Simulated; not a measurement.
Ligand exchange: GeH(CH3)2Cl + C2H10Si3 → GeH(CH3)2(SiH3) + C2H7ClSi2

Gas-phase species: GeH(CH3)2Cl, singlet; C2H10Si3 `C=C[SiH]([SiH3])[SiH3]`, singlet; GeH(CH3)2(SiH3), singlet; C2H7ClSi2 `C=C[SiH]([SiH3])Cl`, singlet. The partners trade Cl for SiH3: Ge–Cl and Si–SiH3 bonds give way to Ge–SiH3 and Si–Cl.

Shapes, held fixed at every level: PBE0-D4/def2-TZVP. Flexible molecules stand in one conformer, not always the lowest. Programs: an electronic-structure code. Electronic energies: no zero-point or thermal term.

```json
{"level": "PBE-D4/def2-TZVPP", "kind": "GGA", "ΔE (kJ/mol)": "-11.7", "less CCSD(T)/def2-TZVPP": "+2.4"}
{"level": "r2SCAN-D4/def2-TZVPP", "kind": "meta-GGA", "ΔE (kJ/mol)": "-12.9", "less CCSD(T)/def2-TZVPP": "+1.2"}
{"level": "B3LYP-D4/def2-TZVPP", "kind": "global hybrid", "ΔE (kJ/mol)": "-14.7", "less CCSD(T)/def2-TZVPP": "-0.6"}
{"level": "wB97X-V/def2-TZVPP", "kind": "range-separated hybrid", "ΔE (kJ/mol)": "-13.2", "less CCSD(T)/def2-TZVPP": "+0.9"}
{"level": "B2PLYP/def2-TZVPP", "kind": "double hybrid", "ΔE (kJ/mol)": "-15.8", "less CCSD(T)/def2-TZVPP": "-1.7"}
{"level": "MP2/def2-TZVPP", "kind": "perturbation theory", "ΔE (kJ/mol)": "-17.1", "less CCSD(T)/def2-TZVPP": "-3.0"}
{"level": "CCSD(T)/def2-TZVPP", "kind": "coupled cluster or CI", "ΔE (kJ/mol)": "-14.1", "less CCSD(T)/def2-TZVPP": "0.0"}
```

The highest level, CCSD(T)/def2-TZVPP, gives ΔE = -14.1 kJ/mol; the levels span -17.1 to -11.7. The column of differences is taken from that level and isn't an error. No measured value is set beside it here. Relativity is left out for Ge. Outer-core shells of Ge are correlated, in sets that cover them unevenly.

Time and hardware: 26 timed runs behind this (inputs of 11 to 15 atoms) took 2.2 s to 2.7 min of wall time each (median 4.5 s), on 2 to 4 threads of various AMD EPYC, Arm Neoverse and Intel Xeon processors, plus one NVIDIA H100 GPU for 12 of the runs. The hosts and some GPUs were shared, so the times are rough. The program was a development build.
